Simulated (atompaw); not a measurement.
# How hard is this Hf (Z = 72) PAW (atompaw) potential?

Hf, PAW, made with atompaw 4.2.0.5 (LDA (PW92), scalar-relativistic). Core [Kr] 4d10 4f14, reference 5s2 5p6 5d2 6s2 6p0. Waves: 5s (bound): rc 1.30 bohr; 6s (bound): rc 1.70 bohr; 5p (bound): rc 1.45 bohr; 6p (bound, empty): rc 2.20 bohr; 5d (bound): rc 2.85 bohr; 5d channel at 0.7 Ry: rc 2.85 bohr. Local part: ultrasoft scheme with l = 3 at 0 Ry, radius 2.25 bohr. Core correction: smooth core density matched at 2.50 bohr. Augmentation charge: sinc compensation charge, radius 2.25 bohr; PAW radius 2.85 bohr; waves and projectors: custom polynom gramschmidtortho.

The pseudo-atom Hamiltonian at the reference potential is diagonalised in spherical Bessel functions j_l(qr) that vanish at 20 bohr, with q² up to the cutoff. All-electron valence levels (Ry): 5s -4.9373, 6s -0.3867, 5p -2.6250, 6p -0.1077, 5d -0.2110.

**Question.** How do the lowest levels (Ry) of each channel move with the cutoff, and are there ghosts?

**Answer.**

```
cutoff (Ry)     s #1     s #2     p #1     p #2    p #3     d #1    d #2    f #1    f #2  Σ f·Δε (mRy)
          8  -4.8217  -0.3629  -1.1293  -0.0699  0.0557  -0.1999  0.0569  0.1050  0.2201        9275.5
         15  -4.8572  -0.3860  -2.5684  -0.1075  0.0474  -0.2104  0.0566  0.1050  0.2201         502.2
         25  -4.9121  -0.3866  -2.6240  -0.1076  0.0473  -0.2109  0.0565  0.1050  0.2201          56.5
         45  -4.9363  -0.3867  -2.6249  -0.1077  0.0473  -0.2109  0.0565  0.1050  0.2201           2.4
         60  -4.9368  -0.3867  -2.6250  -0.1077  0.0473  -0.2109  0.0565  0.1050  0.2201           1.0
         90  -4.9372  -0.3867  -2.6250  -0.1077  0.0473  -0.2109  0.0565  0.1050  0.2201           0.1
        400  -4.9372  -0.3867  -2.6250  -0.1077  0.0473  -0.2109  0.0565  0.1050  0.2201           0.0
```

Result: no extra level below or beside the all-electron valence levels (s, p, d, f tested); 10 mRy is reached at 35 Ry and 1 mRy at 70 Ry.

The atompaw run behind this took 23 s of wall time on one thread (processor not recorded).
